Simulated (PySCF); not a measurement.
A search over the determinants of GeAt

Unrestricted PBE0; PySCF, scalar-relativistic core potentials, basis sets Ge cc-pVDZ-PP with ECP10, At cc-pVDZ-PP with ECP60. Outer shells of the fragments: Ge 3d10 4s2 4p2; At 5d10 6s2 6p5.

Followed along the bond (rough minima from three points):

```json
{"2Ms+1": "2", "unpaired": "π ↑", "⟨S²⟩ at the start": "0.75", "R at minimum (Å)": "2.64", "Te (eV)": "0.00"}
{"2Ms+1": "4", "unpaired": "σ ↑, π ↑↑", "⟨S²⟩ at the start": "3.75", "R at minimum (Å)": "none in the scan", "Te (eV)": "≤ 2.69"}
```

Solutions found at the starting distance of 2.585 Å, counted from the lowest of them; the search is not exhaustive and high or unbound solutions are not listed, so other states can lie among these:

| 2Ms+1 | unpaired | term | E (eV) | ⟨S²⟩ | ⟨Lz²⟩ | μ (D) |
| --- | --- | --- | --- | --- | --- | --- |
| 2 | π ↑ | ²Π | 0.00 | 0.75 | 1.01 | -0.98 |
| 2 | σ ↑ | ²Σ⁺ | 2.48 | 0.75 | 0.00 | -1.36 |
| 4 | σ ↑, π ↑↑ | ⁴Σ⁻ | 2.75 | 3.75 | 0.00 | 0.97 |
| 4 | π ↑↑↑ | ⁴Π | 3.16 | 3.76 | 1.00 | 3.78 |
| 2 | σ ↓, π ↑↑ | mixed | 3.33 | 1.76 | 0.00 | 1.48 |
| 2 | π ↑↑↓ | mixed | 3.48 | 1.76 | 3.02 | 3.79 |

A term symbol is given only where ⟨S²⟩ and ⟨Lz²⟩ are close to those of a pure state; real π, δ and φ orbitals otherwise mix terms. A positive dipole means Ge(−)At(+).

These are scalar-relativistic numbers at best; spin–orbit coupling would shift them, the dissociation energy most. Counting both spins, an empty level lies below a filled one in some of these solutions, because spin and occupation are held.

The PySCF run behind this (2 atoms in its input) took 7.1 s of wall time on one thread of Arm Neoverse V1. The host was shared, so the time is rough.
